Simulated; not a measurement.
The nuclear charge of neutral bismuth is varied continuously with 83 electrons held in [Hg] 6p3. Method: Dirac Kohn-Sham, PBE, spin-unpolarised, spherical densities, point nucleus; open shells fill j = l - 1/2 first; computed with a radial shooting solver on a logarithmic mesh with Libxc functionals. By the Hellmann-Feynman theorem dE/dZ = E(electron-nucleus)/Z, the electronic potential at the nucleus.

Z	E (hartree)	E(electron-nucleus)/Z (hartree)	HOMO	e(HOMO) (eV)	<r> HOMO (bohr)
82.8	-21449.9084	-656.803	6p3/2	-2.346	3.434
83	-21581.5303	-659.417	6p3/2	-3.709	3.263
83.2	-21713.6755	-662.036	6p3/2	-5.170	3.125
83.4	-21846.3448	-664.658	6p3/2	-6.720	3.009
83.6	-21979.5391	-667.286	6p3/2	-8.349	2.909
83.8	-22113.2594	-669.918	6p3/2	-10.054	2.821
84	-22247.5067	-672.556	6p3/2	-11.828	2.743

The central difference of E at Z = 83 is -659.418 hartree, to compare with the third column; the second derivative is -13.1 hartree.

Timing: 7 timed runs behind this needed 0.18 to 0.2 s of wall time each (median 0.19 s), on one thread (processor not recorded).
